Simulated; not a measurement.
Reactions of C2H7FSi2 (`F[SiH2]C=C[SiH3]`).

Calculated with an electronic-structure code (gas phase, PBE0-D4/def2-TZVP geometries, no zero-point term in ΔE). CCSD(T)/CBS adds triple-zeta CCSD(T) − MP2 to the extrapolated MP2 energy (def2 sets, frozen cores). This one scheme is used for every species, atoms too. For atomizations the MP2-based limit and the directly extrapolated one differ by several kJ/mol either way, and by 10 to 25 for some Ge, Se and Sn compounds, so smaller differences from it don't rank the levels. Double bonds are as drawn, so ΔE can hold a change between cis and trans. DFT in def2-TZVPP. No spin–orbit coupling; open shells (•) take unrestricted orbitals. Spin–orbit coupling would lower the free atoms: a little for C, F, Si. One conformer a species, not always the lowest.

```json
{"reaction": "`F[SiH2]/C=C/[SiH3]` + CH₄ → `C[SiH2]/C=C/[SiH3]` + H–F", "CCSD(T)/CBS(def2) (eV)": "1.43"}
{"reaction": "`F[SiH2]/C=C/[SiH3]` + `O[SiH2]O` → `O[SiH](O)/C=C\\[SiH2]F` + SiH₄", "CCSD(T)/CBS(def2) (eV)": "-0.12"}
{"reaction": "`F[SiH2]/C=C/[SiH3]` → 2 C• + F• + 7 H• + 2 Si•", "CCSD(T)/CBS(def2) (eV)": "45.26"}
{"reaction": "`F[SiH2]/C=C/[SiH3]` + H₂O → `O[SiH2]/C=C/[SiH3]` + H–F", "CCSD(T)/CBS(def2) (eV)": "?"}
{"reaction": "`F[SiH2]/C=C/[SiH3]` + HCl → `[SiH3]/C=C/Cl` + `F[SiH3]`", "CCSD(T)/CBS(def2) (eV)": "?"}
{"reaction": "`F[SiH2]/C=C/[SiH3]` + `[SiH3]P` → `F[SiH2]P[SiH3]` + `C=C[SiH3]`", "CCSD(T)/CBS(def2) (eV)": "-0.23"}
{"reaction": "`F[SiH2]/C=C/[SiH3]` + H₂ → `C=C[SiH3]` + `F[SiH3]`", "CCSD(T)/CBS(def2) (eV)": "-0.14"}
{"reaction": "`F[SiH2]/C=C/[SiH3]` → `F/C=C/[SiH3]` + `[SiH2]`", "CCSD(T)/CBS(def2) (eV)": "4.52"}
{"reaction": "`F[SiH2]/C=C/[SiH3]` + `F[SiH3]` → `F[SiH2]/C=C\\[SiH2]F` + SiH₄", "CCSD(T)/CBS(def2) (eV)": "?"}
{"reaction": "`F[SiH2]/C=C/[SiH3]` + NH₃ → `N[SiH2]/C=C/[SiH3]` + H–F", "CCSD(T)/CBS(def2) (eV)": "0.87"}
```

Q: Fill in the missing values. (An estimate is asked.)

A: the program gave: `F[SiH2]/C=C/[SiH3]` + H₂O → `O[SiH2]/C=C/[SiH3]` + H–F: +0.45 eV; `F[SiH2]/C=C/[SiH3]` + HCl → `[SiH3]/C=C/Cl` + `F[SiH3]`: +0.58 eV; `F[SiH2]/C=C/[SiH3]` + `F[SiH3]` → `F[SiH2]/C=C\[SiH2]F` + SiH₄: -0.01 eV.

Largest T1 diagnostic: 0.014, for `[SiH2]`.

Wall times of runs on species here (2 to 15 atoms): PBE0-D4/def2-TZVPP single point (21 runs), 0.05 to 6 s each on 2 to 4 threads, plus one NVIDIA H100 GPU for 2 of the runs; CCSD(T)/def2-TZVPP single point (21 runs), 0.1 s to 14 min each on 2 to 4 threads, plus one NVIDIA H100 GPU for 2 of the runs; PBE0-D4/def2-TZVP relaxation (21 runs), 0.15 s to 2.1 min each on 2 to 4 threads, plus one NVIDIA H100 GPU for 2 of the runs; PBE0-D4/def2-TZVP vibrational analysis (19 runs), 0.15 s to 3.6 min each on 2 to 4 threads. They ran on various AMD EPYC, Arm Neoverse and Intel Xeon processors (where recorded). Some hosts and some GPUs were shared with other jobs. The program was a development build.
